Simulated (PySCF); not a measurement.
Intended: O2, charge +1, doublet, at a GFN2-xTB geometry (a state made from the parent by changing its charge; the spin is typed, not shown lowest), CASSCF(7,9)/cc-pVDZ run with PySCF.

Here is a job for PySCF.
```python
from pyscf import gto, scf, mcscf
import numpy

mol = gto.M(
    atom='''
O    -0.00000000   -0.00000000   -0.54957279
O     0.00000000    0.00000000    0.54957279
''',
    basis='cc-pvdz',
    charge=1,
    spin=1,
    verbose=3,
)

mf = scf.ROHF(mol)
mf.kernel()
mc = mcscf.CASSCF(mf, 9, 8)
mc.fix_spin_(ss=0.75)
mc.kernel()
occ = numpy.linalg.eigvalsh(mc.fcisolver.make_rdm1(mc.ci, mc.ncas, mc.nelecas))[::-1]
ss = mc.fcisolver.spin_square(mc.ci, mc.ncas, mc.nelecas)[0]
print('natural occupations', occ.round(4), ' <S^2>', round(ss, 4))
```

What the program printed (banner, timings and long lists left out):

```
converged SCF energy = -149.17229440421
Traceback (most recent call last):
  File "input.py", line 19, in <module>
  File "site-packages/pyscf/mcscf/mc1step.py", line 870, in kernel
  File "site-packages/pyscf/mcscf/casci.py", line 875, in check_sanity
  File "site-packages/pyscf/mcscf/casci.py", line 825, in ncore
AssertionError
```

Task: Diagnose this run.

Result: The active electrons leave an odd number for the core. The run stops with an error: `AssertionError`. Mend: 7 active electrons.
```diff
 mf.kernel()
-mc = mcscf.CASSCF(mf, 9, 8)
+mc = mcscf.CASSCF(mf, 9, 7)
 mc.fix_spin_(ss=0.75)
```
The mended run converges to -149.35764 Eh.
